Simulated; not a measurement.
An input meant for [InFH3]- (InH3F⁻) (charge -1, triplet).

```yaml
crystal:
  periodic: [false, false, false]
  atoms:
    - {symbol: In, position_ang: [-0.000814, 0.001389, -0.143676]}
    - {symbol: F, position_ang: [0.011016, -0.018520, 1.926217]}
    - {symbol: H, position_ang: [1.718124, 0.010822, -0.603943]}
    - {symbol: H, position_ang: [-0.868514, 1.493987, -0.574918]}
    - {symbol: H, position_ang: [-0.859812, -1.487667, -0.603669]}
basis:
  gaussian: {orbitals: def2-TZVP, final_grid: {core_spheres: 1, valence_spheres: 1, degree: 5}}
total_charge: -1
magnetization: {spin_polarized: true, initial_magnetization: 2}
hamiltonian: {xc: {name: PBE}}
```

```sh
$ dft run in.yaml --threads 4 --pin off --events-out ev --progress --plain --max-ram 3916MiB
```

Output, abridged:

```
Functional definition: PBE
676 factors; their error is unknown
mean field evaluation 1: about -7905.6862 eV, gradient 8.1e1 eV
mean field evaluation 2: about -7842.5606 eV, gradient 1.6e2 eV
mean field evaluation 4: about -7930.7032 eV, gradient 2.4e1 eV
mean field evaluation 8: about -7934.2430 eV, gradient 7.2e0 eV
mean field evaluation 16: about -7926.3651 eV, gradient 7.2e0 eV
mean field evaluation 32: about -7924.0691 eV, gradient 1.5e1 eV
mean field evaluation 64: about -7926.8011 eV, gradient 5.4e-1 eV
mean field -7926.85624271 eV, -291.3065939033 hartree, gradient 1.5e-6 eV, S^2 2.003875; 8 other end points of the search recorded, 0 dependent functions left out
reference -7926.85628088 eV, -291.3065953061 hartree; 18, 16 occupied and 81, 83 virtual orbitals, 676 factors
Total energy: -7926.85628088 eV, -291.3065953061 hartree
```

What is wrong with this run?

The integration grid is far too coarse. The calculation finished and met its thresholds. The result belongs to that input, not to the species as meant. The highest occupied level of an anion often lies above zero with these methods, and sets without diffuse functions describe the outer electron poorly.

Time and hardware: the calculation behind this (5 atoms in its input) took 1.7 s (wall time) on 4 threads of Arm Neoverse V2. The host was shared, so the time is rough. The program was a development build.
